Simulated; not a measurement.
W(CNMe)(CO)5 (C₇H₃NO₅W). The state is a singlet with charge 0. Geometry r2SCAN-D4/def2-SVP.

```xyz
17

W    -0.1220   -1.1703   -0.1834
C     0.0966    0.9203    0.1445
N     0.2173    2.0773    0.3258
C     0.3608    3.4593    0.5422
H     0.5348    3.6610    1.6106
H    -0.5503    3.9905    0.2260
H     1.2146    3.8479   -0.0344
C    -0.3335   -3.1881   -0.5003
O    -0.4524   -4.3213   -0.6783
C    -1.7546   -1.1895    1.0868
O    -2.6635   -1.2008    1.7939
C     1.5128   -1.1338   -1.4505
O     2.4230   -1.1143   -2.1559
C     1.1298   -1.5443    1.4204
O     1.8266   -1.7533    2.3133
C    -1.3719   -0.7789   -1.7846
O    -2.0680   -0.5617   -2.6760
```

In the def2 sets W takes a core potential; there is no spin–orbit coupling.

Q: Estimate the orbital energies around the gap (eV) with PBE-D4/def2-SVP, PBE-D4/def2-TZVP, r2SCANh-D4/def2-TZVP, PBE0-D4/def2-SVP, PBE0-D4/def2-TZVP.

A: 
| orbital | PBE-D4/def2-SVP | PBE-D4/def2-TZVP | r2SCANh-D4/def2-TZVP | PBE0-D4/def2-SVP | PBE0-D4/def2-TZVP |
| --- | --- | --- | --- | --- | --- |
| HOMO−5 | -9.21 | -9.43 | -10.54 | -10.98 | -11.13 |
| HOMO−4 | -8.93 | -9.04 | -9.92 | -10.48 | -10.51 |
| HOMO−3 | -8.93 | -9.04 | -9.92 | -10.48 | -10.51 |
| HOMO−2 | -5.70 | -5.82 | -6.30 | -6.59 | -6.63 |
| HOMO−1 | -5.49 | -5.60 | -6.08 | -6.37 | -6.41 |
| HOMO | -5.49 | -5.60 | -6.08 | -6.37 | -6.41 |
| LUMO | -2.20 | -2.37 | -1.96 | -1.44 | -1.53 |
| LUMO+1 | -2.11 | -2.26 | -1.84 | -1.32 | -1.41 |
| LUMO+2 | -2.11 | -2.26 | -1.84 | -1.32 | -1.41 |
| LUMO+3 | -1.65 | -1.81 | -1.30 | -0.74 | -0.84 |
| LUMO+4 | -1.49 | -1.64 | -1.11 | -0.57 | -0.66 |
| LUMO+5 | -1.49 | -1.64 | -1.11 | -0.57 | -0.66 |

Wall times with 17 atoms in the input: PBE-D4/def2-SVP single point, 6 s; PBE0-D4/def2-SVP single point, 10 s; PBE-D4/def2-TZVP single point, 15 s; PBE0-D4/def2-TZVP single point, 27 s; r2SCANh-D4/def2-TZVP single point, 36 s. They ran on 4 threads of Arm Neoverse V2. Launch command: `dft run in.yaml --threads 4 --pin off --events-out ev --progress --plain --max-ram 6963MiB`. Each time covers all that its run computed. The hosts were shared, and the program was a development build.
